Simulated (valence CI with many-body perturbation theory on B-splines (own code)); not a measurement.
## Level structure of Ra⁴⁹⁺

Calculated by configuration interaction combined with many-body perturbation theory (CI+MBPT): three valence electrons over a frozen Dirac-Fock core [Kr], radial functions for each j: 7 s, 7 p, 8 d, 6 f, 4 g, 1 h, with the one-electron correlation potential Σ1, the two-electron term Σ2, the three-electron term Σ3, Breit, model QED; selected CI, second order for the rest, scaled by the run's own slope (own B-spline code, finite nucleus).

No measured spectrum was set against this ion. As an estimate, large intervals hold to a few tenths of a per cent, small ones and those within an open d or f shell to about a per cent. Only levels of the ground parity were solved; by the run's estimate the other parity begins above the list, which can be wrong where configurations are misplaced.

Levels 1 to 19 of 19, with energies above the lowest level, (4d3/2^3) J=3/2. "Leading %" is the weight of the configuration and term that name the level; weights of strongly mixed levels are sums over their largest components and can fall short, so below about 35 % the name and the second component can differ from the true leading terms, or belong to a minority configuration. In the jj column 3d3/2^4 stands for four electrons in 3d with j = 3/2. Lifetimes count E1, E2, E3, M1 and M2 decay at the calculated energies, and are blank where another channel may lead or the interval is too uncertain; long ones can be off by a factor of two.

| No. | Configuration | Term | J | E (cm⁻¹) | Leading % | Leading jj | Lifetime |
| --- | --- | --- | --- | --- | --- | --- | --- |
| 1 | 4d3 | 4F | 3/2 | 0 | 42 | 4d3/2^3 (99 %) |  |
| 2 | 4d3 | 4F | 5/2 | 341320 | 80 | 4d3/2^2 4d5/2 (99 %) | 1.11 μs |
| 3 | 4d3 | 4P | 3/2 | 363820 | 38 | 4d3/2^2 4d5/2 (99 %) | 1.42 μs |
| 4 | 4d3 | 2H | 9/2 | 384240 | 48 | 4d3/2^2 4d5/2 (100 %) | 4760 s |
| 5 | 4d3 | 2G | 7/2 | 384470 | 50 | 4d3/2^2 4d5/2 (98 %) | 679 μs |
| 6 | 4d3 | 4P | 1/2 | 386170 | 57 | 4d3/2^2 4d5/2 (100 %) | 3.79 μs |
| 7 | 4d3 | 2D | 5/2 | 479820 | 48 | 4d3/2^2 4d5/2 (98 %) | 13.3 μs |
| 8 | 4d3 | 4F | 7/2 | 718390 | 70 | 4d3/2 4d5/2^2 (99 %) | 637 ns |
| 9 | 4d3 | 4F | 9/2 | 739580 | 49 | 4d3/2 4d5/2^2 (99 %) | 1.08 μs |
| 10 | 4d3 | 4P | 3/2 | 756150 | 40 | 4d3/2 4d5/2^2 (100 %) | 565 ns |
| 11 | 4d3 | 2P | 1/2 | 768530 | 57 | 4d3/2 4d5/2^2 (100 %) | 847 ns |
| 12 | 4d3 | 4P | 5/2 | 770930 | 45 | 4d3/2 4d5/2^2 (98 %) | 1.01 μs |
| 13 | 4d3 | 2H | 11/2 | 778080 | 100 | 4d3/2 4d5/2^2 (100 %) | 2.77 μs |
| 14 | 4d3 | 2D | 5/2 | 810210 | 43 | 4d3/2 4d5/2^2 (99 %) | 1.72 μs |
| 15 | 4d3 | 2F | 7/2 | 811180 | 76 | 4d3/2 4d5/2^2 (99 %) | 2.18 μs |
| 16 | 4d3 | 2D | 3/2 | 891640 | 82 | 4d3/2 4d5/2^2 (98 %) | 1.19 μs |
| 17 | 4d3 | 2G | 9/2 | 1116000 | 48 | 4d5/2^3 (99 %) | 553 ns |
| 18 | 4d3 | 2P | 3/2 | 1167400 | 44 | 4d5/2^3 (98 %) | 530 ns |
| 19 | 4d3 | 2D | 5/2 | 1208400 | 58 | 4d5/2^3 (98 %) | 457 ns |

The ionisation energy to 4d2 3F_2 of the next ion comes out as 2733 eV (NIST: 2731 ± 4 eV (theoretical)). All 19 levels together are meant to be complete up to 1256700 cm⁻¹.

Timing: the calculation behind this needed 33 s (wall time) on one thread of Intel Xeon Platinum 8559C (Emerald Rapids). The host was shared, so the time is rough.
